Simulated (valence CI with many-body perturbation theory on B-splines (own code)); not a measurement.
**Md⁶¹⁺: what the settings do**

Calculated by valence CI with perturbative core correlation (CI+MBPT): four valence electrons over a frozen Dirac-Fock core [Kr], radial functions for each j: 6 s, 6 p, 5 d, 5 f, 1 g, with the one-electron correlation potential Σ1 (screened to all orders), the two-electron term Σ2, the three-electron term Σ3, Breit, model QED; selected single and double excitations, second order for the rest, scaled by the run's own slope (own B-spline code, finite nucleus).

The last digits are not significant, and no measured levels were compared; by estimate large intervals hold to a few tenths of a per cent, small ones and those within an open d or f shell to about a per cent. The list stops below the first excitations out of the core. Only levels of the ground parity were solved; by the run's estimate the other parity begins above the list, which can be wrong where configurations are misplaced.

The reference run has the lowest level (4d3/2^4) J=0 and an ionisation energy of 4110.89 eV. Its largest variational space holds 8556 state functions.

Levels are named by their leading jj configuration (3d3/2^4 stands for four electrons in 3d with j = 3/2), which in mixed levels can hold well under half, so a name can repeat and another be missing. Letters in brackets count levels of one name in rising energy.

Changed runs:
A. scale of Σ1 1 → 0
B. highest l with Σ1, explicit Σ2 and valence Breit (higher l get mean screening factors) 3 → 0; selection threshold (hartree) 2e-08 → 2e-07
C. selection threshold (hartree) 2e-08 → 1e-05
D. box radius (bohr) 2.4085 → 0.55 (bad on purpose)

Excitation energies of the reference run in cm⁻¹, and shifts in cm⁻¹:

```csv
Level,Reference,A,B,C,D
(4d3/2^3 4d5/2) J=1,712766,-1814,-2404,-2.0,
(4d3/2^3 4d5/2) J=4,774851,-1822,+4789,-5.1,
(4d3/2^3 4d5/2) J=2,793082,-1831,+1744,-4.5,
(4d3/2^3 4d5/2) J=3,806890,-1833,+3220,-5.1,
(4d3/2^2 4d5/2^2) J=2 [a],1465560,-3615,-3884,-3.1,
(4d3/2^2 4d5/2^2) J=0,1469290,-3627,-6148,-1.9,
(4d3/2^2 4d5/2^2) J=4 [a],1486880,-3633,+675,-3.7,
(4d3/2^2 4d5/2^2) J=3 [a],1494040,-3636,-820,-4.6,
(4d3/2^2 4d5/2^2) J=5,1513590,-3633,+4831,-3.6,
(4d3/2^2 4d5/2^2) J=6,1531240,-3638,+8815,-2.4,
(4d3/2^2 4d5/2^2) J=1,1539510,-3642,-1652,-4.3,
(4d3/2^2 4d5/2^2) J=3 [b],1549890,-3633,+1699,-5.8,
Ionisation energy (eV),4110.89,-3.19,+3.28,-3e-05,-36.29
```

A blank means that the level has no clear partner in that run.

Run times: 5 timed runs behind this took 19 to 40 s of wall time each (median 36 s), on one thread of Arm Neoverse V1. The hosts were shared with other jobs, which can slow a run.
